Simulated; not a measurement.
Reactions of `F[CH2][SnH2][F]`.

Gas-phase electronic energies from the program, PBE0-D4/def2-TZVP geometries. CBS: MP2 limit from def2 TZ/QZ plus the TZ coupled-cluster correction, frozen cores. This one scheme is used for every species. def2 core potentials past Kr. For As, Sn outer-core shells are correlated without core-valence functions, which leaves a few kJ/mol of doubt a bond. Scalar relativity is left out up to krypton. One conformer a species, not always the lowest.

```csv
reaction,MP2/CBS(def2) (kcal/mol)
`F[CH2][SnH2][F]` + `O=CCO` → `O=CCOCF` + `[F][SnH3]`,5.7
`F[CH2][SnH2][F]` + CH₃NH₂ → `C[NH][SnH2][F]` + `CF`,-11.3
`F[CH2][SnH2][F]` + `C[SiH2]N` → `C[SiH2]NCF` + `[F][SnH3]`,0.9
`F[CH2][SnH2][F]` + `CCF` → `C[CH](F)[SnH2][F]` + `CF`,-0.4
`F[CH2][SnH2][F]` + NH₃ → `[NH2][SnH2][F]` + `CF`,-10.7
`F[CH2][SnH2][F]` + `[AsH3]` → `[F][SnH2][AsH2]` + `CF`,-24.2
`F[CH2][SnH2][F]` + H₂O → `[OH][SnH2][F]` + `CF`,-14.9
```

**Question.** Give the CCSD(T)/CBS values in the same order. (Estimate.)

**Answer.** The calculation gave: 4.6, -10.2, 0.3, 0.0, -9.9, -22.7, -14.4 kcal/mol.

Largest T1 diagnostic: 0.014, for `[OH][SnH2][F]`.

Wall-clock times of runs on species here (3 to 13 atoms): PBE0-D4/def2-TZVP relaxation (17 runs), 0.8 s to 1.7 min each; PBE0-D4/def2-TZVP vibrational analysis (13 runs), 0.8 s to 2.9 min each. They ran on 2 to 4 threads of various AMD EPYC, Arm Neoverse and Intel Xeon processors (where recorded). Some hosts were shared, so the times are rough. The program was a development build.
